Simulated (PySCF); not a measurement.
H₄F₄Si₃, singlet, at a GFN2-xTB geometry, atoms displaced at random by about 0.08 Å a coordinate.

Here is a job for PySCF.
```python
from pyscf import gto, scf, dft

mol = gto.M(
    atom='''
Si    2.354491    0.536529    0.042217
F     3.609539    0.204763   -1.012472
Si    0.404407   -0.529245   -0.782844
Si   -1.553999   -0.237584    0.211487
F    -2.905810   -0.868673   -0.303041
F    -1.236137   -0.743779    1.652763
F    -1.891593    1.276378    0.421232
H     2.136151    2.320119    0.037147
H     2.638667    0.074705    1.428279
H     0.792390   -1.963006   -0.984741
H     0.086208    0.115953   -2.339408
''',
    basis='sto-3g',
    charge=0,
    spin=0,
    verbose=4,
)

mf = dft.RKS(mol)
mf.xc = 'pbe'
mf.kernel()
g = mf.nuc_grad_method()
grad = g.kernel()
```

Task: Estimate the total energy that PySCF with PBE/STO-3G, gradient returns for this input.

Result: -1253.5253 Eh

Task: What Mulliken (on the basis functions themselves) charges in atom order does PBE/STO-3G, gradient give?

Result: Si1 0.46, F2 -0.18, Si3 0.16, Si4 0.76, F5 -0.22, F6 -0.25, F7 -0.24, H8 -0.13, H9 -0.11, H10 -0.11, H11 -0.13

Task: Predict the nuclear repulsion energy from PBE/STO-3G, gradient.

Result: 552.8539 Eh

Task: What is the computed dipole moment (PBE/STO-3G, gradient)?

Result: 0.64 D

Task: Give the HOMO energy at the level PBE/STO-3G, gradient.

Result: -2.81 eV

Task: Roughly what does it cost on one core?

Result: very roughly 12 core-seconds.
